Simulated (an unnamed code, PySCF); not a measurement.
B(F)3(NH3) (BF₃H₃N), SMILES FB(F)F.N (of its parts, which are bonded in the computed structure), neutral, multiplicity 1. Atoms are numbered in the order given.

```xyz
8

B      0.0000     0.0000     0.2141
F      0.7497    -1.0941     0.5412
F     -1.3223    -0.1022     0.5412
F      0.5727     1.1963     0.5412
N      0.0000     0.0000    -1.4624
H     -0.5408     0.7903    -1.8154
H     -0.4141    -0.8635    -1.8155
H      0.9548     0.0732    -1.8155
```

Geometry optimised at PBE0-D3(BJ)/def2-SVP. The isomer is the one that the SMILES or the coordinates give; other isomers of the formula were not compared.

Two levels are set side by side: PBE-D3(BJ)/def2-SVP (unnamed code) and PBE0-D3(BJ)/def2-SVP (unnamed code). Each level has its own optimised geometry; the coordinates shown are those of the second. Frequencies come from the Hessian of PySCF at each geometry. Differences are taken from unrounded values.

```csv
quantity,PBE0-D3(BJ),PBE-D3(BJ),PBE-D3(BJ) minus PBE0-D3(BJ)
mean bond length (Å),1.262,1.275,0.012
bond B1–F2 (Å),1.366,1.377,0.011
bond B1–F3 (Å),1.366,1.377,0.011
bond B1–F4 (Å),1.366,1.377,0.011
bond B1–N5 (Å),1.677,1.702,0.025
bond N5–H6 (Å),1.021,1.030,0.009
bond N5–H7 (Å),1.021,1.030,0.009
bond N5–H8 (Å),1.021,1.030,0.009
highest harmonic wavenumber (cm⁻¹),3631,3510,-121
mean harmonic wavenumber (cm⁻¹),1283,1235,-48
zero-point energy (kcal/mol),33.00,31.77,-1.24
```

Exact exchange shortens and stiffens bonds; PBE has none. Differences between two approximate levels are no errors against the true value.
